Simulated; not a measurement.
`[GeH3][CH2][TeH]` + `C[CH2][AlH2]` → `[AlH2][CH2]C[TeH]` + `[CH3][GeH3]`  (formal exchange of groups at a Te–C bond)

Computed with an electronic-structure code on PBE0-D4/def2-TZVP structures; ΔE is electronic, products minus reactants. CCSD(T)/CBS is the MP2 limit (def2-TZVPP, def2-QZVPP) plus CCSD(T) − MP2 in def2-TZVPP, frozen cores. Elements past krypton have def2 core potentials. For Ge, Te outer-core shells are correlated without core-valence functions, which leaves a few kJ/mol of doubt a bond. Scalar relativity is left out up to krypton. Each species was taken in one conformer, which may not be the lowest.

`[GeH3][CH2][TeH]`:

Z-matrix (Å, degrees):
```
Ge
C 1 1.959
H 1 1.538 2 109.2
H 1 1.537 2 109.7 3 120.0
H 1 1.537 2 109.7 3 -120.0
Te 2 2.144 1 111.3 3 -179.1
H 2 1.089 1 109.6 3 -59.1
H 2 1.089 1 109.5 3 61.1
H 6 1.660 2 94.1 1 -178.9
```

`C[CH2][AlH2]`:

```xyz
10

C     0.692    0.948   -0.633
C     0.089   -0.444   -0.452
Al   -0.933   -0.762    1.188
H     1.245    1.040   -1.572
H     1.384    1.196    0.176
H    -0.079    1.724   -0.634
H     0.876   -1.211   -0.497
H    -0.567   -0.691   -1.298
H    -1.600   -2.184    1.442
H    -1.108    0.384    2.279
```

`[AlH2][CH2]C[TeH]`:

Cartesian coordinates in Å:
```
Al 1.099 -1.752 0.538
C 0.734 0.072 -0.100
C -0.730 0.464 -0.099
Te -0.974 2.492 -0.824
H -0.100 -2.686 1.002
H 2.597 -2.279 0.583
H 1.164 0.160 -1.107
H 1.326 0.761 0.518
H -1.327 -0.174 -0.750
H -1.163 0.435 0.900
H -2.626 2.507 -0.663
```

`[CH3][GeH3]`:

Cartesian coordinates in Å:
```
C 0.942 -0.373 -0.215
Ge -0.834 0.330 0.191
H 1.503 -0.538 0.705
H 0.861 -1.322 -0.748
H 1.494 0.330 -0.839
H -1.614 -0.659 1.075
H -1.630 0.559 -1.107
H -0.722 1.671 0.938
```

```json
{"species": "`[GeH3][CH2][TeH]`", "HF/def2-QZVPP energy (Eh)": "-2383.77079"}
{"species": "`C[CH2][AlH2]`", "HF/def2-QZVPP energy (Eh)": "-321.75805"}
{"species": "`[AlH2][CH2]C[TeH]`", "HF/def2-QZVPP energy (Eh)": "-588.74922"}
{"species": "`[CH3][GeH3]`", "HF/def2-QZVPP energy (Eh)": "-2116.78216"}
```

Question: Work out ΔE.

Answer: ΔE = (-588.74922) + (-2116.78216) − (-2383.77079) − (-321.75805) = -0.00254 Eh = -1.6 kcal/mol. CCSD(T)/CBS gives -1.8 kcal/mol.

Largest T1 diagnostic among the species: 0.011.

Wall-clock times of runs on species here (8 to 11 atoms): PBE0-D4/def2-TZVPP single point (4 runs), 1.5 to 3.3 s each; MP2/def2-QZVPP single point (4 runs), 12 to 27 s each; PBE0-D4/def2-TZVP relaxation (4 runs), 9.5 to 44 s each; PBE0-D4/def2-TZVP vibrational analysis (3 runs), 58 s to 2.3 min each; CCSD(T)/def2-TZVPP single point (4 runs), 18 s to 2.7 min each. They ran on 2 to 4 threads of Arm Neoverse V1 or Arm Neoverse V2 (where recorded). Some hosts were shared with other jobs. The program was a development build.
